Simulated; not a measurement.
**Strength of the Te–H bond: TeH(CF3) → CTeF3 + H**

Species: TeH(CF3), singlet; CTeF3 `FC(F)(F)[Te]`, doublet; H atom, doublet. 

Shapes, held fixed at every level: PBE0-D4/def2-TZVP. Programs: an electronic-structure code. The zero-point and thermal change to 298 K, harmonic and unscaled (PBE0-D4/def2-TZVP), is -13.9 kJ/mol.

| level | kind | ΔH(298 K) (kJ/mol) | less CCSD(T)/def2-TZVPP | core time (sum over the molecules) |
| --- | --- | --- | --- | --- |
| HF/def2-SVP | Hartree–Fock | +193.5 | -102.0 | – |
| HF/def2-TZVPP | Hartree–Fock | +196.1 | -99.4 | – |
| PBE-D4/def2-TZVPP | GGA | +292.1 | -3.4 | 16 s |
| B3LYP-D4/def2-TZVPP | global hybrid | +295.4 | -0.1 | 32 s |
| wB97M-V/def2-TZVPP | range-separated hybrid | +292.4 | -3.1 | 98 s |
| wB97X-V/def2-TZVPP | range-separated hybrid | +296.4 | +0.9 | 63 s |
| CCSD(T)/def2-SVP | coupled cluster or CI | +277.0 | -18.5 | 27 s |
| CCSD(T)/def2-TZVPP | coupled cluster or CI | +295.5 | 0.0 | 8.4 min |

The highest level, CCSD(T)/def2-TZVPP, gives ΔH(298 K) = +295.5 kJ/mol; the levels span +193.5 to +296.4. The column of differences is taken from that level and isn't an error. Hartree–Fock misses the correlation of the pair that is broken and comes out low. No measured value is set beside it here. Open shells run unrestricted. For atoms past krypton def2 sets carry core potentials with scalar relativity. Outer-core shells of Te are correlated, in sets that cover them unevenly. Core time is wall time times threads, on shared x86 and Arm servers, and rough.

Timing: 21 timed runs behind this (inputs of 5 to 11 atoms) took 1 s to 8.9 min of wall time each (median 6.5 s), on 4 threads of AMD EPYC 9R45 or Intel Xeon Platinum 8488C (where recorded). Among them: PBE-D4/def2-TZVPP single point (3 runs), 1 to 3 s each; CCSD(T)/def2-TZVPP single point (3 runs), 42 s to 8.9 min each. Each time covers all that its run computed. Some hosts were shared, so the times are rough. The program was a development build.
